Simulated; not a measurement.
Values are calculated unless marked as measured or tabulated.
The curium ion Cm3+, 93 electrons, occupied as [Rn] 5f7.

Level of theory: Dirac Kohn-Sham, LDA (Slater exchange, Perdew-Wang correlation), spin-unpolarised, spherical densities, finite nucleus; open shells fill j = l - 1/2 first; Fermi nuclear charge, rms radius 5.8153 fm (a radial shooting solver on a logarithmic mesh with Libxc functionals).

Energy parts (hartree):
| part | energy |
|---|---|
| total | -31322.6902 |
| kinetic | 39225.0377 |
| electron-nucleus | -81571.2995 |
| Hartree | 11525.5673 |
| exchange-correlation | -501.9957 |

Orbitals (lengths in bohr, moments of r in powers of bohr; <r^-3> diverges for s and p1/2):
| orbital | occ. | eigenvalue (hartree) | <r^-3> |
|---|---|---|---|
| 1s1/2 | 2 | -4714.667 | - |
| 2s1/2 | 2 | -895.9554 | - |
| 2p1/2 | 2 | -866.6268 | - |
| 2p3/2 | 4 | -692.6509 | 41270 |
| 3s1/2 | 2 | -229.9814 | - |
| 3p1/2 | 2 | -216.3133 | - |
| 3p3/2 | 4 | -175.7864 | 10430 |
| 3d3/2 | 4 | -153.9411 | 1865 |
| 3d5/2 | 6 | -145.9145 | 1398 |
| 4s1/2 | 2 | -60.73800 | - |
| 4p1/2 | 2 | -54.44487 | - |
| 4p3/2 | 4 | -43.64250 | 2816 |
| 4d3/2 | 4 | -33.58104 | 477.5 |
| 4d5/2 | 6 | -31.62287 | 347.7 |
| 4f5/2 | 6 | -18.36080 | 88.21 |
| 4f7/2 | 8 | -17.83199 | 82.07 |
| 5s1/2 | 2 | -14.51722 | - |
| 5p1/2 | 2 | -11.97806 | - |
| 5p3/2 | 4 | -9.27153 | 702.1 |
| 5d3/2 | 4 | -5.53250 | 100.4 |
| 5d5/2 | 6 | -5.12884 | 71.85 |
| 6s1/2 | 2 | -2.92622 | - |
| 6p1/2 | 2 | -2.16892 | - |
| 6p3/2 | 4 | -1.71977 | 111.3 |
| 5f5/2 | 6 | -1.14610 | 9.160 |
| 5f7/2 | 1 | -1.09402 | 8.279 |
| 6d3/2 | 0 | -0.87658 | 9.312 |
| 7s1/2 | 0 | -0.85557 | - |
| 6d5/2 | 0 | -0.83971 | 6.560 |
| 7p1/2 | 0 | -0.66824 | - |
| 7p3/2 | 0 | -0.58487 | 22.07 |
| 6f5/2 | 0 | -0.32803 | 0.4451 |
| 6f7/2 | 0 | -0.32544 | 0.4323 |

The highest occupied level is 5f7/2 at -29.770 eV. For comparison, the ionisation energy in NIST's Atomic Spectra Database is 37.7 eV (semi-empirical). In exact Kohn-Sham theory the highest level is minus the ionisation energy, but local and semilocal functionals leave it too shallow, through self-interaction and a potential that decays too fast; potentials with the right tail come closer. The electron density at the nucleus is 8.632e+06 e/bohr^3.

Run on one thread of a shared host, so times are rough (Arm Neoverse N1): 0.3 s of CPU time, 0.3 s wall, 15 iterations on 2297 mesh points.

Beside tabulated values, note that spin-unpolarised runs miss the spin-polarisation part of the exchange energy of open shells.
